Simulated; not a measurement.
Four-centre ligand exchange

Start structure (BSiH6ClO, closed shell), relaxed at PBE0-D4/def2-TZVP:

```
10
angstrom
B -1.3669 0.1254 -0.3012
Cl -1.7134 -1.5671 -0.9306
H -2.2859 0.5972 0.3020
H -0.8344 0.8289 -1.1282
H -0.3103 -0.9081 1.2669
O -0.1716 -0.0868 0.7788
Si 1.3759 0.1994 0.1028
H 2.3151 -0.3488 1.1101
H 1.4985 -0.5033 -1.1875
H 1.4930 1.6633 -0.0133
```

The step: SiH₄O ([OH][SiH3]) + BH₂Cl ([BH2][Cl]) → BSiH₅O ([BH2][O][SiH3]) + HCl; bonds formed: Cl2–H5; dative contacts that become bonds: B1–O6; bonds broken: B1–Cl2, H5–O6. Computed with an electronic-structure code (basis: def2-TZVPP and def2-QZVPP); correlated methods freeze the cores. Extrapolation: Hartree–Fock as exp(−7.88 √X), correlation as X^−2.97. Energies below are by CCSD(T) at an estimated basis limit (MP2 extrapolated from triple and quadruple zeta, plus CCSD(T) − MP2 in triple zeta).

(1) What are the electronic barrier and the energy of the step, from the start structure to the end structure? (To be estimated.)

T1 diagnostic: at most 0.012.

## Answers

(1) Computed: Barrier 19.48 kcal/mol; step energy -2.03 kcal/mol (downhill); reverse barrier, their difference, 21.51 kcal/mol. Barrier and step energy count from the start structure, the reverse barrier from the end structure.

The saddle point: One imaginary mode of 967i cm⁻¹.
| pair | start (Å) | saddle (Å) | end (Å) |
| --- | --- | --- | --- |
| B1–O6 | 1.62 | 1.48 | 1.35 |
| Cl2–H5 | 2.69 | 1.47 | 1.29 |
| B1–Cl2 | 1.84 | 2.18 | 3.99 |
| H5–O6 | 0.97 | 1.32 | 1.91 |

Zero-point energy (harmonic, PBE0-D4): ZPE is 40.68 kcal/mol at the start and 36.60 kcal/mol at the saddle, so the barrier goes from 19.48 to 15.41 kcal/mol.

The step is the kind of ligand exchange by which a precursor binds to a hydroxyl group, or is hydrolysed, in atomic layer deposition of oxides.

Labels in which every atom is bracketed show which atoms are joined, not bond orders.

For scale, one of the runs: CCSD(T)/def2-TZVPP, 230 basis functions, launched by `dft run in.yaml --threads 4 --pin off --events-out ev --progress --plain --max-ram 9574MiB`. Time: 100 s of wall clock on 4 CPU threads of an Intel Xeon; the host was shared. Peak host memory: 3.8 GiB.
